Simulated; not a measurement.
Reactions of C$_{3}$H$_{5}$NO (`COC#CN`).

Gas-phase electronic energies from the program, PBE0-D4/def2-TZVP geometries. CCSD(T)/CBS is the MP2 limit (def2-TZVPP, def2-QZVPP) plus CCSD(T) − MP2 in def2-TZVPP, frozen cores. This one scheme is used for every species, atoms too. No spin–orbit coupling; open shells (•) take unrestricted orbitals. Spin–orbit coupling would lower the free atoms: a little for C, O. For Br outer-core shells are correlated without core-valence functions, so the limit isn't a true one: a few kJ/mol of doubt a bond, and 10 to 20 or more in all where bonds break to atoms. Scalar relativity is left out up to krypton. Each species was taken in one conformer, which may not be the lowest.

Question: Order these by ΔE at CCSD(T)/CBS, lowest first. (An estimate is asked.)
A. `COC#CN` + silanol → `COC#CO[SiH3]` + NH₃
B. `COC#CN` → `NCC=C=O`
C. `COC#CN` → 3 C• + 5 H• + N• + O•
D. `COC#CN` → `COC1=NC1`
E. `COC#CN` → `NC1=C(O)C1`
F. `COC#CN` + `NBCBr` → `CNBCBr` + `NC#CO`
G. `COC#CN` + H₂O → `NC#CO` + CH₃OH
H. `COC#CN` → `N#CCCO`

Answer: H (-238.6 kJ/mol), B (-172.9 kJ/mol), D (-53.2 kJ/mol), E (-17.4 kJ/mol), F (-0.5 kJ/mol), G (+18.5 kJ/mol), A (+43.0 kJ/mol), C (+3966.9 kJ/mol).

Largest T1 diagnostic: 0.014, for `NCC=C=O`.

Wall-clock times of runs on species here (3 to 12 atoms): PBE0-D4/def2-TZVPP single point (13 runs), 0.2 to 4.2 s each; CCSD(T)/def2-TZVPP single point (13 runs), 0.3 s to 7.2 min each. They ran on 2 to 4 threads of various AMD EPYC, Arm Neoverse and Intel Xeon processors (where recorded). Some hosts were shared with other jobs. The program was a development build.
